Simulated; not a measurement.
Charge is removed step by step from the 7s1/2 level of Mc, starting from [Rn] 5f14 6d10 7s2 7p3. Calculated with a radial shooting solver on a logarithmic mesh with Libxc functionals: Dirac Kohn-Sham, LDA (Slater exchange, Perdew-Wang correlation), spin-unpolarised, spherical densities, finite nucleus; open shells fill j = l - 1/2 first; Fermi nuclear charge, rms radius 6.1 fm (estimated from 0.836 A^(1/3) + 0.57 fm).

removed (e) = 0: E - E(0) (eV) 0.000; eigenvalue (eV) -16.896; E minus straight line (eV) 0.000
removed (e) = 0.1: E - E(0) (eV) 1.732; eigenvalue (eV) -17.739; E minus straight line (eV) -0.400
removed (e) = 0.2: E - E(0) (eV) 3.548; eigenvalue (eV) -18.600; E minus straight line (eV) -0.714
removed (e) = 0.3: E - E(0) (eV) 5.452; eigenvalue (eV) -19.475; E minus straight line (eV) -0.942
removed (e) = 0.4: E - E(0) (eV) 7.444; eigenvalue (eV) -20.364; E minus straight line (eV) -1.082
removed (e) = 0.5: E - E(0) (eV) 9.525; eigenvalue (eV) -21.266; E minus straight line (eV) -1.132
removed (e) = 0.6: E - E(0) (eV) 11.697; eigenvalue (eV) -22.179; E minus straight line (eV) -1.091
removed (e) = 0.7: E - E(0) (eV) 13.961; eigenvalue (eV) -23.103; E minus straight line (eV) -0.959
removed (e) = 0.8: E - E(0) (eV) 16.318; eigenvalue (eV) -24.037; E minus straight line (eV) -0.733
removed (e) = 0.9: E - E(0) (eV) 18.769; eigenvalue (eV) -24.980; E minus straight line (eV) -0.414
removed (e) = 1: E - E(0) (eV) 21.315; eigenvalue (eV) -25.932; E minus straight line (eV) 0.000

Removing the whole electron costs 21.315 eV by Delta-SCF, against 16.896 eV from minus the eigenvalue at the starting occupation. Slater's transition state (half an electron removed) gives 21.266 eV. Integrating minus the eigenvalue over the occupation (Janak's theorem) gives 21.315 eV. The mean slope of the eigenvalue, de/dn, is 9.04 eV per electron.

Cost: 11 timed runs behind this took 0.19 to 0.21 s of wall time each (median 0.2 s), on one thread (processor not recorded).
